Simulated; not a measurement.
Bonds to the group Y in nanodot Si35H35(Y), monohydride site nearest the centre. All species are isolated molecules in the gas phase. Each species was relaxed from one start; no search for lower structures was made at this level. Strings in code marks are SMILES.

Calculation: PBE-D3(BJ)/def2-SVP. All candidates: neutral, multiplicity 1.

```
Item             Result
-------------  --------
LUMO           -2.50 eV
HOMO           -6.14 eV
dipole moment    1.54 D
```

Question: Identify which member has these values.
A. nanodot Si35H35(vinyl), monohydride site nearest the centre
B. nanodot Si35H35(trifluoromethyl), monohydride site nearest the centre
C. nanodot Si35H35(ethyl), monohydride site nearest the centre

Answer: B, nanodot Si35H35(trifluoromethyl), monohydride site nearest the centre. The others give nanodot Si35H35(vinyl), monohydride site nearest the centre: -2.39 eV, -6.00 eV, 0.95 D; nanodot Si35H35(ethyl), monohydride site nearest the centre: -2.38 eV, -6.02 eV, 1.18 D
